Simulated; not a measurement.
Reactions of CH2O2Se (`O=C(O)[SeH]`).

Program: an electronic-structure code. Geometries: PBE0-D4/def2-TZVP. ΔE: electronic, gas phase. CCSD(T)/CBS is the MP2 limit (def2-TZVPP, def2-QZVPP) plus CCSD(T) − MP2 in def2-TZVPP, frozen cores. This one scheme is used for every species. For Se, Ti outer-core shells are correlated without core-valence functions, which leaves a few kJ/mol of doubt a bond. Scalar relativity is left out up to krypton. One conformer a species, not always the lowest.

(1) Order these by ΔE at CCSD(T)/CBS, lowest first. (Best estimate.)
A. `O=C(O)[SeH]` + `[NH]1[AlH][SiH2]1` → `[SeH][SiH]1[NH][AlH]1` + `O=CO`
B. `O=C(O)[SeH]` + `C=NBC` → `C=NB[SeH]` + `CC(=O)O`
C. `O=C(O)[SeH]` + `C=C=C` → `C=C=C[SeH]` + `O=CO`
D. `O=C(O)[SeH]` + H₂ → `O=CO` + H₂Se
E. `O=C(O)[SeH]` + `[OH][AlH][SiH3]` → `[OH][AlH][SiH2][SeH]` + `O=CO`
F. `O=C(O)[SeH]` + `O[SiH3]` → `O=C(O)O[SiH3]` + H₂Se
G. `O=C(O)[SeH]` + `[OH][Ti]([OH])([F])[Cl]` → `[OH][Ti]([F])([Cl])[SeH]` + `O=C(O)O`

Largest T1 diagnostic: 0.024, for `[OH][Ti]([OH])([F])[Cl]`.

## Answers

(1) A (-1.09 eV), E (-0.95 eV), B (-0.75 eV), D (-0.46 eV), F (-0.22 eV), G (-0.04 eV), C (+0.19 eV).

Wall-clock times of runs on species here (2 to 10 atoms): PBE0-D4/def2-TZVPP single point (18 runs), 0.05 to 7.5 s each; PBE0-D4/def2-TZVP vibrational analysis (17 runs), 0.15 s to 2.8 min each. They ran on 2 to 4 threads of various AMD EPYC, Arm Neoverse and Intel Xeon processors (where recorded). Some hosts were shared, and the program was a development build.
